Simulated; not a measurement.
CH7BSSi. Charge 0, multiplicity 1. The bonds changed during the relaxation, so this is another structure than the one it started from.

Z-matrix (Å, degrees):
```
B
S 1 2.074
C 1 1.555 2 59.5
H 1 1.200 2 109.0 3 -113.0
H 1 1.195 2 108.3 3 114.3
Si 2 2.160 1 95.3 3 99.8
H 3 1.086 1 122.3 2 -105.3
H 3 1.087 1 120.5 2 100.6
H 6 1.485 2 108.3 1 -165.6
H 6 1.481 2 107.9 1 -46.1
H 6 1.481 2 108.7 1 75.4
```

Question: What are the harmonic wavenumbers in cm⁻¹ at PBE0-D4/def2-TZVP (finite differences of forces, unscaled)? (Best estimate.)

Answer: Computed: 67, 167, 211, 352, 492, 605, 614, 627, 646, 724, 903, 924, 932, 953, 975, 994, 1046, 1082, 1210, 1447, 2231, 2252, 2265, 2552, 2643, 3130, 3208.

Question: Is this a minimum?

Answer: Yes, all 27 modes are real.

Question: Give the ideal-gas thermochemistry at 298.15 K and 1 bar (rigid rotor, harmonic oscillator; point group C1, symmetry number 1).

Answer: Zero-point energy 198.9 kJ/mol; H(298) − E = 218.3 kJ/mol; entropy 329.6 J/(mol·K), of which translation 165.0, rotation 108.6, vibration 56.1; G(298) − E = 120.0 kJ/mol. Modes under 100 cm⁻¹ are hindered rotations or soft bends, so the harmonic entropy is rough.

Question: And at 400, 500, 600, 800 and 1000 K?

Answer: 
| T (K) | H − E (kJ/mol) | S (J/mol/K) | G − E (kJ/mol) |
| --- | --- | --- | --- |
| 400 | 230.1 | 363.7 | 84.6 |
| 500 | 244.0 | 394.5 | 46.7 |
| 600 | 259.5 | 422.8 | 5.8 |
| 800 | 294.6 | 473.1 | -83.9 |
| 1000 | 333.5 | 516.5 | -182.9 |

Wall times of runs on this molecule (11 atoms): PBE0-D4/def2-TZVP relaxation, 1.8 min; PBE0-D4/def2-TZVP vibrational analysis, 3.1 min. They ran on 2 threads of Arm Neoverse V2. The hosts were shared, so the times are rough. The program was a development build.
